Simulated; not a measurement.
`F[CH]([SiH3])[ZnH]` + HCl → `FC([SiH3])Cl` + `[ZnH2]` at 700 K and 1 bar (substitution at a C–Zn bond).

Gas-phase electronic energies from the program, PBE0-D4/def2-TZVP geometries. CCSD(T)/CBS is the MP2 limit (def2-TZVPP, def2-QZVPP) plus CCSD(T) − MP2 in def2-TZVPP, frozen cores. This one scheme is used for every species. Scalar relativity is left out up to krypton.

```
             species  CCSD(T)/CBS energy (Eh)  H − E (kJ/mol)  S (J/(mol·K))
`F[CH]([SiH3])[ZnH]`              -2208.26193           203.3          452.6
                 HCl               -460.38127            38.4          211.8
      `FC([SiH3])Cl`               -889.08323           181.9          411.6
            `[ZnH2]`              -1779.54550            57.4          237.3
```

H − E and S are ideal-gas, rigid-rotor, harmonic terms from PBE0-D4/def2-TZVP, for one conformer and one mirror image of each species. 1 Eh = 2625.50 kJ/mol, R = 8.31446 J/(mol·K).

Task: By hand: ΔE, ΔH, ΔS and ΔG.

Result: ΔE = (-889.08323) + (-1779.54550) − (-2208.26193) − (-460.38127) = 0.01447 Eh = 38.0 kJ/mol. Δ(H − E) = 181.9 + 57.4 − 203.3 − 38.4 = -2.4, so ΔH = 35.6 kJ/mol. ΔS = 411.6 + 237.3 − 452.6 − 211.8 = -15.5 J/(mol·K). ΔG = 35.6 − 700 × (-15.5)/1000 = 46.5 kJ/mol.

Task: By hand: the equilibrium constant, and the temperature at which ΔG would vanish if ΔH and ΔS stayed fixed.

Result: log₁₀ K = −ΔG/(RT ln 10) = -3.5. ΔH and −TΔS have one sign here, so there is no such temperature.

ΔH outweighs TΔS. A doubt of 5 kJ/mol in ΔE shifts log₁₀ K by 0.4 here. Other conformers and mirror images would add mixing entropy, several J/(mol·K) or more a flexible species. These are equilibria of isolated gas molecules and say nothing of rates. Largest T1 diagnostic: 0.016 (customary marks: 0.02 for closed shells, 0.045 for open ones).

Wall-clock times of runs on species here (2 to 9 atoms): CCSD(T)/def2-QZVPP single point, 0.95 s on 2 threads; PBE0-D4/def2-TZVP relaxation (4 runs), 0.65 to 21 s each on 2 to 4 threads; MP2/def2-QZVPP single point, 16 s on 2 threads; PBE0-D4/def2-TZVP vibrational analysis (4 runs), 1.5 s to 2.2 min each on 2 to 4 threads. They ran on AMD EPYC 7B13 or Arm Neoverse V2 (where recorded). Some hosts were shared, so the times are rough. The program was a development build.
